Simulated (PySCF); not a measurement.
Order these species by their calculated properties.

All species are isolated and taken at one optimised geometry (atoms past krypton carry core potentials, spin–orbit coupling is left out); the electronic structure was computed with PySCF and density fitting.

Dipoles, sizes and rotational constants follow the conformer. The torsions of the flexible species, by atom-mapped SMILES:
- `[H]/[N:1]=[CH:2]\[SiH:3]([SiH3:4])[SiH3:5]`: N1–C2–Si3–Si4 121°
- `[F:1][C:2]([F:3])([F:4])[CH2:5][CH:6]1[CH2:7][GeH2:8][CH2:9]1`: F1–C2–C5–C6 -63°, C2–C5–C6–C7 68°
- `[BH2:1][C:2]([CH3:3])([CH3:4])[CH2:5][CH2:6][CH:7]=[CH2:8]`: B1–C2–C5–C6 66°, C2–C5–C6–C7 -175°, C5–C6–C7–C8 -119°
- `[CH3:1][B:2]([CH3:3])[CH2:4][CH:5]=[C:6]([CH3:7])[CH3:8]`: C1–B2–C4–C5 -179°, B2–C4–C5–C6 98°

The conformers of `FC[C@H]1CC[SiH2]O1`, `CC[C@@H]1CBC[C@@H]1C` and `C[C@@H]1BCCC[C@H]1C` aren't listed.

Problem. Rank by smallest rotational constant, highest first (PBE0-D3(BJ)/def2-SVP).
A. `[SiH]([SiH3])(/C=N\[H])[SiH3]`
B. `FC(F)(F)CC1[CH2][GeH2][CH2]1`
C. `[CH3][In]([CH3])([CH3])<-[NH3]`
D. `CC(B)(CCC=C)C`

Solution. C (2.124 GHz), A (1.019 GHz), D (0.913 GHz), B (0.436 GHz).

Problem. Rank by static isotropic polarisability, highest first (wB97X-D/def2-SVPD at PBE0-D3(BJ)/def2-SVP geometries).
A. `FC[C@H]1CC[SiH2]O1`
B. `[SiH3][Al]([SiH3])[SiH3]`
C. `CC[C@@H]1CBC[C@@H]1C`
D. `BC(C)(C)CCC=C`

Solution. B (131.5 au), D (101.6 au), C (94.6 au), A (75.0 au).

Problem. Rank by lowest singlet excitation, highest first (TDDFT wB97X-D/def2-SVPD at PBE0-D3(BJ)/def2-SVP geometries).
A. `FC[C@H]1CC[SiH2]O1`
B. `BC(C)(C)CCC=C`
C. `CC[C@@H]1CBC[C@@H]1C`
D. `[Al]([SiH3])([SiH3])[SiH3]`
E. `C[C@@H]1BCCC[C@H]1C`

Solution. A (7.23 eV), C (5.98 eV), E (5.67 eV), B (5.53 eV), D (3.57 eV).

Problem. Rank by vertical ionisation energy, highest first (ΔSCF wB97X-D/def2-SVPD at PBE0-D3(BJ)/def2-SVP geometries).
A. `CC[C@@H]1CBC[C@@H]1C`
B. `C[C@@H]1BCCC[C@H]1C`
C. `C(CC(C)(B)C)C=C`
D. `B(C)(C)CC=C(C)C`
E. `FC[C@H]1CC[SiH2]O1`

Solution. A (10.34 eV), E (10.20 eV), B (9.68 eV), C (9.51 eV), D (8.25 eV).

Problem. By how much do the two ends of that ranking differ?

Solution. By 2.09 eV, between `CC[C@@H]1CBC[C@@H]1C` and `CB(C)CC=C(C)C`.

Problem. Rank by lowest triplet excitation (Tamm–Dancoff), lowest first (TDA wB97X-D/def2-SVPD at PBE0-D3(BJ)/def2-SVP geometries).
A. `C[C@@H]1BCCC[C@H]1C`
B. `CC(C)(CCC=C)B`
C. `CC[C@@H]1CBC[C@@H]1C`
D. `[SiH3][Al]([SiH3])[SiH3]`
E. `FC[C@H]1CC[SiH2]O1`
F. `CB(C)CC=C(C)C`

Solution. D (3.10 eV), F (4.26 eV), B (4.49 eV), A (5.23 eV), C (5.49 eV), E (6.95 eV).

Problem. Rank by HOMO energy, highest first (wB97X-D/def2-SVPD at PBE0-D3(BJ)/def2-SVP geometries).
A. `CB(C)CC=C(C)C`
B. `CC[C@@H]1CBC[C@@H]1C`
C. `BC(C)(C)CCC=C`
D. `C[C@@H]1BCCC[C@H]1C`

Solution. A (-8.17 eV), C (-9.25 eV), D (-9.59 eV), B (-10.21 eV).

Problem. By how much do the two ends of that ranking differ?

Solution. By 2.04 eV, between `CB(C)CC=C(C)C` and `CC[C@@H]1CBC[C@@H]1C`.

Wall times: PBE0-D3(BJ)/def2-SVP geometry optimisation (4 runs, 14 to 23 atoms), 66 s to 7.4 min each; TDDFT wB97X-D/def2-SVPD (6 runs, 13 to 23 atoms), 26 s to 16 min each. They ran on one thread of various Arm Neoverse and Intel Xeon processors. Each time covers all that its run computed. The hosts were shared, so the times are rough.
